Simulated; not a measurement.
`[CH3][SnH]([CH3])[NH2]` → `[CH3][Sn][CH3]` + NH₃  (stannylene formation by 1,1-elimination)

Program: an electronic-structure code. Geometries: PBE0-D4/def2-TZVP. ΔE: electronic, gas phase. CCSD(T)/CBS adds triple-zeta CCSD(T) − MP2 to the extrapolated MP2 energy (def2 sets, frozen cores). This one scheme is used for every species. Functionals use def2-TZVPP. def2 core potentials past Kr. For Sn outer-core shells are correlated without core-valence functions, which leaves a few kJ/mol of doubt a bond. Each species was taken in one conformer, which may not be the lowest.

CCSD(T)/CBS gives +71.6 kJ/mol.

**Question.** Another level gave +64.6 kJ/mol. Which?
A. BHLYP-D4/def2-TZVPP
B. CCSD(T)/def2-TZVPP
C. SCS-MP2/def2-TZVPP
D. PBE-D4/def2-TZVPP

**Answer.** C. SCS-MP2/def2-TZVPP 64.6, BHLYP-D4 59.9, CCSD(T)/def2-TZVPP 70.7, PBE-D4 54.3 kJ/mol.

**Question.** What do rigid-rotor, harmonic-oscillator terms from PBE0-D4/def2-TZVP frequencies (298.15 K, 1 bar) make of the CCSD(T)/CBS value? (An estimate is asked.)

**Answer.** The program gave: ΔZPE = +0.3 kJ/mol, ΔH = +75.4 kJ/mol, ΔS = 148 J/(mol·K), ΔG = +31.4 kJ/mol. Modes under 50 cm⁻¹ make the entropy rough.

Largest T1 diagnostic among the species: 0.013.

At CCSD(T), def2-SVP lies −12.3 kJ/mol from the extrapolated value and def2-TZVPP −0.9 kJ/mol. The D4 term adds +9.3 kJ/mol with B3LYP and +5.5 kJ/mol with PBE0; it sums over pairs of atoms, weighted by their polarisabilities, and B3LYP, whose exchange is more repulsive, gets the larger term. Leaving LDA and LC-ωPBE aside and taking each functional with its dispersion term where it has one, the values, not all of them listed here, spread over 41.5 kJ/mol, from BLYP-D4 to ωB97X-V. LDA lies +34.5 kJ/mol from PBE without D4.

CCSD(T)/CBS has its own doubt, a few kJ/mol and more with outer-core shells, so smaller differences from it don't rank the levels.

B3LYP here is the variant with VWN-RPA as its local correlation; programs differ in this.

Wall-clock times of runs on species here (4 to 13 atoms): BLYP-D4/def2-TZVPP single point (3 runs), 0.46 to 2.3 s each; PBE-D4/def2-TZVPP single point (3 runs), 1.1 to 2.9 s each; BHLYP-D4/def2-TZVPP single point (3 runs), 0.97 to 3.4 s each; CCSD(T)/def2-SVP single point (3 runs), 0.51 to 10 s each; PBE0-D4/def2-TZVP relaxation (3 runs), 2.4 to 27 s each; PBE0-D4/def2-TZVP vibrational analysis (3 runs), 7.5 s to 3.3 min each. They ran on 2 to 4 threads of various AMD EPYC and Arm Neoverse processors. The hosts were shared, and the program was a development build.
